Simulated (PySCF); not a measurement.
Constitutional and geometric isomers with formula CH8Si3. Gas-phase values, no solvent. One relaxed conformer stands for each flexible species; it need not be the lowest. Strings in code marks are SMILES.

The four lowest singlet excitations (Tamm–Dancoff). Computed with ωB97X-D3(BJ)/def2-TZVP // PBE0-D3(BJ)/def2-TZVP in PySCF 2.14.0. Excitations are Tamm–Dancoff values on a coarser integration grid. The basis has no diffuse functions, so Rydberg states are missing or too high.

```json
[
 {"state": "S1", "energy (eV)": "5.18", "wavelength (nm)": "239", "oscillator strength": "0.433"},
 {"state": "S2", "energy (eV)": "5.74", "wavelength (nm)": "216", "oscillator strength": "0.004"},
 {"state": "S3", "energy (eV)": "5.84", "wavelength (nm)": "212", "oscillator strength": "0.023"},
 {"state": "S4", "energy (eV)": "6.45", "wavelength (nm)": "192", "oscillator strength": "0.012"}
]
```

### Question
Name which member gives these states.
A. `C=[SiH][SiH2][SiH3]` (C–Si–Si–Si torsion 111°)
B. `C/[SiH]=[SiH]/[SiH3]`
C. `[SiH2]=C([SiH3])[SiH3]`
D. `[SiH3][Si@@H]1C[SiH2]1`

### Answer
A, `C=[SiH][SiH2][SiH3]` (C–Si–Si–Si torsion 111°)
